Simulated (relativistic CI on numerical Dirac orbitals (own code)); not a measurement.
Level scheme of Cm19+

Calculated at this level of theory: Dirac-Coulomb-Breit CI, separate exchange-only KLI orbitals for each configuration, model QED, unscaled Slater integrals (own radial code, finite nucleus).

Configurations in the expansion (outside the closed core [Kr] 4d10 4f14): 5s²5p⁶5d⁹, 5s²5p⁶5d⁸5f, 5s²5p⁵5d¹⁰, 5s²5p⁶5d⁸6s, 5s²5p⁶5d⁸5g, 5s5p⁶5d¹⁰, 5s²5p⁶5d⁸6p, 5s²5p⁵5d⁹5f, 5s²5p⁶5d⁷5f6s, 5s²5p⁶5d⁷6s6p, 5s²5p⁶5d⁸6d, 5s²5p⁵5d⁹5g, 5s5p⁶5d⁹5f, 5s²5p⁵5d⁹6s, 5s²5p⁶5d⁷6s², 5s²5p⁶5d⁶5f6s², 5s²5p⁶5d⁶5g6s², 5s²5p⁶5d⁶6s²6p. Double excitations out of closed p, d and f shells are left out; levels of such configurations are missing from the list, as are those of other unlisted configurations, and high levels can miss mixing partners.

The lowest level is 5s²5p⁶5d⁹ ²D5/2, with 100 % of that term; Hund's rules for 5s²5p⁶5d⁹ give ²D with J = 5/2, in agreement.

```csv
No.,Configuration,Term,J,E (cm⁻¹),%,Landé g,jj configuration (%)
1,5s²5p⁶5d⁹,²D,5/2,0,100,1.198,5d5/2^5 (100)
2,5s²5p⁶5d⁹,²D,3/2,101821,100,0.797,5d3/2^3 5d5/2^6 (100)
3,5s²5p⁶5d⁸6s,⁴F,9/2,886276,89,1.308,5d5/2^4 6s (98)
4,5s²5p⁶5d⁸6s,²F,7/2,899552,57,1.137,5d5/2^4 6s (98)
5,5s²5p⁶5d⁸6s,²D,5/2,907183,46,1.357,5d5/2^4 6s (100)
6,5s²5p⁶5d⁸6s,²D,3/2,913054,52,0.975,5d5/2^4 6s (98)
7,5s²5p⁶5d⁸6s,⁴P,1/2,946552,44,2.130,5d5/2^4 6s (96)
8,5s²5p⁵5d¹⁰,²P°,3/2,976925,67,1.362,5p3/2^3 (67)
9,5s²5p⁶5d⁸6s,⁴F,7/2,987460,69,1.203,5d3/2^3 5d5/2^5 6s (99)
10,5s²5p⁶5d⁸6s,⁴F,5/2,988841,73,1.026,5d3/2^3 5d5/2^5 6s (99)
11,5s²5p⁶5d⁸6s,⁴P,3/2,1005312,66,1.364,5d3/2^3 5d5/2^5 6s (98)
12,5s²5p⁶5d⁸6s,⁴P,5/2,1006958,43,1.243,5d3/2^3 5d5/2^5 6s (100)
13,5s²5p⁶5d⁸5f,⁴F°,5/2,1007251,30,1.156,5d5/2^4 5f5/2 (98)
14,5s²5p⁶5d⁸5f,⁴F°,7/2,1011746,51,1.212,5d5/2^4 5f5/2 (84)
15,5s²5p⁶5d⁸6s,²P,3/2,1016673,57,1.268,5d3/2^3 5d5/2^5 6s (97)
16,5s²5p⁶5d⁸5f,⁴D°,3/2,1017654,28,1.319,5d5/2^4 5f5/2 (78)
17,5s²5p⁶5d⁸6s,²G,9/2,1018559,89,1.133,5d3/2^3 5d5/2^5 6s (98)
18,5s²5p⁶5d⁸6s,²G,7/2,1021152,86,0.924,5d3/2^3 5d5/2^5 6s (99)
19,5s²5p⁶5d⁸6s,²P,1/2,1022550,70,1.266,5d3/2^3 5d5/2^5 6s (99)
20,5s²5p⁶5d⁸5f,⁴F°,9/2,1024547,47,1.217,5d5/2^4 5f5/2 (62)
21,5s²5p⁶5d⁸5f,⁴I°,13/2,1026696,38,1.086,5d5/2^4 5f5/2 (97)
22,5s²5p⁶5d⁸5f,²F°,5/2,1026758,37,1.144,5d5/2^4 5f5/2 (81)
23,5s²5p⁶5d⁸5f,⁴H°,11/2,1033642,43,1.138,5d5/2^4 5f5/2 (83)
24,5s²5p⁶5d⁸5f,⁴I°,15/2,1034637,86,1.181,5d5/2^4 5f7/2 (99)
25,5s²5p⁶5d⁸5f,²P°,1/2,1037399,46,1.258,5d5/2^4 5f7/2 (98)
26,5s²5p⁶5d⁸5f,⁴D°,7/2,1039475,38,1.212,5d5/2^4 5f5/2 (55)
27,5s²5p⁶5d⁸5f,²G°,9/2,1042767,49,1.080,5d5/2^4 5f7/2 (62)
28,5s²5p⁶5d⁸5f,⁴H°,13/2,1043926,68,1.176,5d5/2^4 5f7/2 (97)
29,5s²5p⁶5d⁸5f,²D°,3/2,1044576,47,0.989,5d5/2^4 5f5/2 (81)
30,5s²5p⁶5d⁸5f,²H°,9/2,1055520,28,1.048,5d5/2^4 5f5/2 (86)
31,5s²5p⁶5d⁸5f,²G°,7/2,1057700,39,1.008,5d5/2^4 5f7/2 (56)
32,5s²5p⁶5d⁸5f,²H°,11/2,1058173,45,1.137,5d5/2^4 5f7/2 (83)
33,5s²5p⁶5d⁸5f,²P°,1/2,1060336,50,0.467,5d5/2^4 5f5/2 (97)
34,5s²5p⁶5d⁸5f,²D°,5/2,1072335,31,1.151,5d5/2^4 5f7/2 (68)
35,5s²5p⁶5d⁸5f,²G°,9/2,1073643,40,1.112,5d5/2^4 5f7/2 (86)
36,5s²5p⁶5d⁸5f,²P°,3/2,1080555,24,1.321,5d5/2^4 5f7/2 (43)
37,5s²5p⁶5d⁸5f,⁴G°,11/2,1082562,46,1.153,5d5/2^4 5f7/2 (95)
38,5s²5p⁶5d⁸5f,²P°,3/2,1090054,34,1.203,5d5/2^4 5f7/2 (88)
39,5s²5p⁶5d⁸5f,⁴G°,7/2,1091186,43,1.043,5d3/2^3 5d5/2^5 5f5/2 (44)
40,5s²5p⁶5d⁸5f,⁴F°,5/2,1096346,26,1.103,5d5/2^4 5f7/2 (36)
41,5s²5p⁶5d⁸6s,⁴F,3/2,1097631,51,0.652,5d3/2^2 5d5/2^6 6s (97)
42,5s²5p⁶5d⁸5f,⁴G°,5/2,1097995,34,0.871,5d5/2^4 5f5/2 (56)
43,5s²5p⁶5d⁸5f,⁴F°,3/2,1100950,77,0.535,5d3/2^3 5d5/2^5 5f5/2 (89)
44,5s²5p⁶5d⁸6s,²F,5/2,1102745,39,1.054,5d3/2^2 5d5/2^6 6s (99)
45,5s²5p⁶5d⁸5f,⁴D°,1/2,1111352,48,1.070,5d3/2^3 5d5/2^5 5f5/2 (93)
```

Energies count from the lowest computed level; ° marks odd parity. Filled j subshells are mostly left out of the jj labels.

The mean weight of the leading LS term, summed over parents, in these 45 levels is 53 %, and that of the leading jj configuration (from the same eigenvectors) 85 %, so jj coupling describes them better and the LS labels are nominal.

At this charge energies of transitions that change n are usually good to better than 1 %, and those within a shell (Δn = 0) to a few per cent.

LS names give the leading component of a level, which can be under half, so a name can repeat, a term be missing and a line seem to break the LS rules.

The calculation behind this took 1.6 s of wall time on one thread of Intel Xeon 6975P-C (Granite Rapids). The host was shared with other jobs.
